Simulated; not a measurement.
Th XV, configuration [Xe] 4f14 5d8.

Calculated with a radial shooting solver on a logarithmic mesh with Libxc functionals: scalar-relativistic Kohn-Sham, PBEsol, spin-polarised, spherical densities, finite nucleus; open shells are filled with parallel spins first (spin-orbit coupling, left out, can overturn this in heavy ions); Fermi nuclear charge, rms radius 5.7848 fm.

Energy parts (Ry):
part                        energy
total                  -52741.2524
kinetic                 61416.3002
electron-nucleus      -131673.2233
Hartree                 18392.7900
exchange-correlation     -877.1193

Orbitals (lengths in bohr, moments of r in powers of bohr):
| orbital | occ. | eigenvalue (Ry) | <r^2> | <r^4> |
|---|---|---|---|---|
| 1s up | 1 | -8092.928 | 0.0002787 | 2.204e-07 |
| 1s down | 1 | -8092.928 | 0.0002787 | 2.204e-07 |
| 2s up | 1 | -1514.915 | 0.004175 | 0.00003050 |
| 2s down | 1 | -1514.884 | 0.004175 | 0.00003050 |
| 2p up | 3 | -1271.692 | 0.003690 | 0.00002715 |
| 2p down | 3 | -1271.665 | 0.003690 | 0.00002715 |
| 3s up | 1 | -392.3842 | 0.02674 | 0.001078 |
| 3s down | 1 | -392.3694 | 0.02674 | 0.001078 |
| 3p up | 3 | -324.4271 | 0.02843 | 0.001264 |
| 3p down | 3 | -324.4112 | 0.02842 | 0.001264 |
| 3d up | 5 | -263.2358 | 0.02363 | 0.0009732 |
| 3d down | 5 | -263.2118 | 0.02363 | 0.0009732 |
| 4s up | 1 | -111.1417 | 0.1240 | 0.02201 |
| 4s down | 1 | -111.1125 | 0.1240 | 0.02201 |
| 4p up | 3 | -88.87900 | 0.1439 | 0.03022 |
| 4p down | 3 | -88.85107 | 0.1439 | 0.03020 |
| 4d up | 5 | -65.73182 | 0.1574 | 0.03820 |
| 4d down | 5 | -65.69907 | 0.1573 | 0.03813 |
| 4f up | 7 | -40.95196 | 0.1591 | 0.04535 |
| 4f down | 7 | -40.91581 | 0.1588 | 0.04511 |
| 5s up | 1 | -37.03373 | 0.5283 | 0.3874 |
| 5s down | 1 | -36.89379 | 0.5271 | 0.3859 |
| 5p up | 3 | -30.04934 | 0.6551 | 0.6010 |
| 5p down | 3 | -29.89049 | 0.6542 | 0.6001 |
| 5d up | 5 | -22.35509 | 0.8561 | 1.052 |
| 5d down | 3 | -22.18910 | 0.8572 | 1.057 |

The highest occupied level is 5d down at -301.90 eV. The spin density at the nucleus is -30.19 e/bohr^3 (1s -1.06, 2s -7.05, 3s 0.21, 4s 5.98, 5s -28.27). For comparison, the ionisation energy in NIST's Atomic Spectra Database is 310 eV (theoretical). In exact Kohn-Sham theory the highest level is minus the ionisation energy, but local and semilocal functionals leave it too shallow, through self-interaction and a potential that decays too fast; potentials with the right tail come closer.

Timing: the calculation behind this took 0.22 s on one thread (processor not recorded).
